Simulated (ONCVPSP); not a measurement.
Scattering properties, ONCV potential for Cr (Z = 24)

* Element: chromium (Cr)
* Generator: ONCVPSP 4.0.1
* Type: optimised norm-conserving Vanderbilt (ONCV)
* Functional: PBE
* Relativity: scalar-relativistic
* Frozen core: [Ne]
* Valence charge: 14
* Reference configuration: 3s2 3p6 3d5 4s0.75 4p0.25
* Partial waves: 3s+4s: rc 1.60 bohr, ncon 3, nbas 6, qcut 6.2 1/bohr, 2 projectors; 3p+4p: rc 1.55 bohr, ncon 5, nbas 8, qcut 9 1/bohr, 3 projectors, debl 1.4 Ha; 3d: rc 1.50 bohr, ncon 3, nbas 8, qcut 9.8 1/bohr, local; f scattering state at 0.19 Ha: rc 1.50 bohr, ncon 3, nbas 7, qcut 8.5 1/bohr, 2 projectors, debl 2.7 Ha
* Local potential: the d channel
* Core correction: polynomial model core, fcfact 0.35

The phase is arctan(r·R′/R) of the radial function R(r), unwrapped; energies in Ha, scanned from -4 to 5 Ha. A pole is an energy at which the radial function vanishes at the test radius. The pseudo phase is shifted by a multiple of π to meet the all-electron one at the reference energy, and phase errors are pseudo minus all-electron; the curves can meet again beyond the range given. Levels narrower than the energy grid can be missing from the lists of poles.

| channel | radius (bohr) | reference energy (Ha) | poles, all-electron | poles, pseudo | unbroken range about the reference energy with phases within 0.05 rad | phase error 1 Ha above the reference energy (rad) |
| --- | --- | --- | --- | --- | --- | --- |
| s | 1.62 | -0.16 | -2.43 | -2.42 | the whole range | +0.019 |
| p | 1.58 | -0.04 | -1.19 | -1.19 | the whole range | +0.000 |
| d | 1.52 | -0.12 | 0.72 | 0.82 | -0.7 to 1.1 | +0.036 |
| f | 1.52 | 0.19 | none | none | the whole range | +0.000 |

Note: ghosts flagged at negative energy: s at -906.3 eV; no localised positive-energy state flagged. A true bound ghost makes a file unfit for plane-wave use.

Phases in the s channel:

| E (Ha) | all-electron | pseudo |
| --- | --- | --- |
| -3.98 | 1.104 | 1.112 |
| -3.50 | 0.842 | 0.853 |
| -3.02 | -0.618 | -0.612 |
| -2.54 | -1.507 | -1.506 |
| -2.06 | -1.700 | -1.699 |
| -1.58 | -1.805 | -1.804 |
| -1.10 | -1.898 | -1.897 |
| -0.62 | -2.009 | -2.009 |
| -0.14 | -2.173 | -2.173 |
| 0.34 | -2.457 | -2.455 |
| 0.82 | -2.978 | -2.961 |
| 1.30 | -3.630 | -3.592 |
| 1.78 | -4.059 | -4.019 |
| 2.26 | -4.286 | -4.250 |
| 2.74 | -4.416 | -4.382 |
| 3.22 | -4.500 | -4.466 |
| 3.70 | -4.558 | -4.524 |
| 4.18 | -4.603 | -4.567 |
| 4.66 | -4.638 | -4.600 |

Run time: the ONCVPSP run behind this took 4.4 s of wall time on one thread (processor not recorded).
